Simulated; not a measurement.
Reading a saddle point

A first-order saddle point of CH8AsGaO, closed shell, PBE0-D4/def2-TZVP, with one imaginary mode of 1002i cm⁻¹:

Ga1  (-1.198, 0.093, 1.024)
O2  (0.625, 0.544, 0.639)
C3  (0.900, 1.486, -0.372)
H4  (-1.350, -0.456, 2.471)
H5  (-2.186, 0.854, 0.087)
H6  (0.393, -0.719, 0.086)
As7  (-0.587, -2.115, -0.361)
H8  (0.479, 2.466, -0.123)
H9  (1.982, 1.593, -0.480)
H10  (0.485, 1.178, -1.342)
H11  (0.542, -2.980, 0.146)
H12  (-0.085, -1.943, -1.776)
(Å)

Basis: def2-TZVPP and def2-QZVPP; cores frozen in the correlated methods. Filled d shells of the heavier atoms are correlated. The def2 sets are not built for correlating such inner shells, so the correlated values are less sure here. Extrapolation: Hartree–Fock as exp(−7.88 √X), correlation as X^−2.97.

Q: Which contacts change along the imaginary mode, and what lies on either side? (A judgement: the text doesn't fix the answer.)

A: Computed: The step is CH₅GaO ([CH3][O][GaH2]) + AsH₃ → GaAsH₄ ([GaH2][AsH2]) + CH₄O ([CH3][OH]) (still joined by a long Ga–O bond), with the molecules in contact on both sides. Shortening one way: Ga1–As7, O2–H6; lengthening the same way: Ga1–O2, H6–As7.
| pair | one side (Å) | saddle (Å) | other side (Å) |
| --- | --- | --- | --- |
| Ga1–As7 | 2.74 | 2.68 | 2.46 |
| O2–H6 | 3.67 | 1.40 | 0.96 |
| Ga1–O2 | 1.81 | 1.92 | 2.15 |
| H6–As7 | 1.51 | 1.76 | 3.15 |

Q: Which side is lower, and how far does the saddle lie above each? (An estimate is asked for; the value comes from the calculation.)

A: Computed: The side with Ga1–As7, O2–H6 short is lower by 36.0 kJ/mol; the saddle lies 121.5 kJ/mol above it and 85.5 kJ/mol above the other (CCSD(T) at an estimated basis limit (MP2 extrapolated from triple and quadruple zeta, plus CCSD(T) − MP2 in triple zeta); electronic energies).

T1 diagnostic: at most 0.013.

Labels in which every atom is bracketed show which atoms are joined, not bond orders.

For scale, one of the runs: CCSD(T)/def2-TZVPP, 270 basis functions, launched by `dft run in.yaml --threads 8 --pin off --events-out ev --progress --plain --max-ram 19148MiB`. Time: 4.4 min of wall clock on 8 CPU threads of an Arm Neoverse V2; the host was shared. Peak host memory: 7.3 GiB.
